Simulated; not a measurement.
Relaxation of C$_{3}$H$_{10}$BN (15 atoms, charge 0, multiplicity 1), to a largest force component of 0.02 eV/Å in at most 40 steps.

Method: RKS r2SCAN/6-31G.

```xyz
15
Properties=species:S:1:pos:R:3:forces:R:3
C -1.764 -0.152 0.856 -0.86 2.56 -1.39
B -0.397 0.604 0.916 -0.12 -0.16 0.11
C 0.701 0.360 -0.211 2.20 0.54 1.44
C 1.278 -1.088 -0.173 -4.74 -0.01 0.40
N 0.214 0.692 -1.539 -1.00 1.31 0.13
H -2.608 0.680 0.795 1.36 -1.55 0.30
H -1.852 -0.750 -0.052 -0.13 -0.25 0.02
H -1.919 -0.712 1.744 -0.50 -0.71 1.06
H -0.171 1.376 1.844 -0.02 -0.35 -0.33
H 1.604 1.015 0.063 -0.57 -0.39 -0.22
H 2.022 -1.241 -0.875 1.93 -0.27 -1.41
H 0.395 -1.780 -0.425 1.16 0.67 0.08
H 1.534 -1.339 0.824 0.88 -0.33 1.06
H 0.952 0.577 -2.204 0.62 -0.36 -0.91
H -0.012 1.706 -1.533 -0.23 -0.69 -0.34
```

Where does it end, and by what steps?

The forces met the threshold. The force dipped under the threshold on the way, but the program's further checks kept it going. Limits of this set-up: no polarisation functions. After 18 steps the energy has fallen by 0.657 eV; H9 moved furthest, 1.20 Å.

```csv
step,energy less start (eV),largest force component (eV/Å),accepted
0,0.0000,4.736,yes
1,-0.4644,1.306,yes
2,-0.5367,0.395,yes
3,-0.5662,0.347,yes
4,-0.6069,0.210,yes
5,-0.6243,0.476,yes
6,-0.6377,0.208,yes
7,-0.6439,0.164,yes
8,-0.6516,0.093,yes
9,-0.6533,0.125,yes
10,-0.6543,0.129,yes
11,-0.6554,0.062,yes
12,-0.6556,0.051,yes
13,-0.6565,0.024,yes
14,-0.6569,0.032,yes
15,-0.6571,0.036,yes
16,-0.6571,0.058,no
17,-0.6573,0.016,yes
18,-0.6574,0.014,yes
```

```xyz
15
Properties=species:S:1:pos:R:3
C -1.906 0.177 0.732
B -0.370 0.246 1.009
C 0.693 0.328 -0.152
C 1.524 -0.983 -0.101
N 0.102 0.450 -1.489
H -2.279 1.214 0.626
H -2.117 -0.321 -0.223
H -2.492 -0.277 1.539
H 0.064 0.234 2.134
H 1.403 1.154 0.093
H 2.286 -0.974 -0.894
H 0.876 -1.850 -0.275
H 2.035 -1.096 0.862
H 0.774 0.488 -2.250
H -0.615 1.160 -1.581
```

Time of the run: 74 s on 2 threads of Arm Neoverse N1 (shared host), peak memory 0.14 GiB.
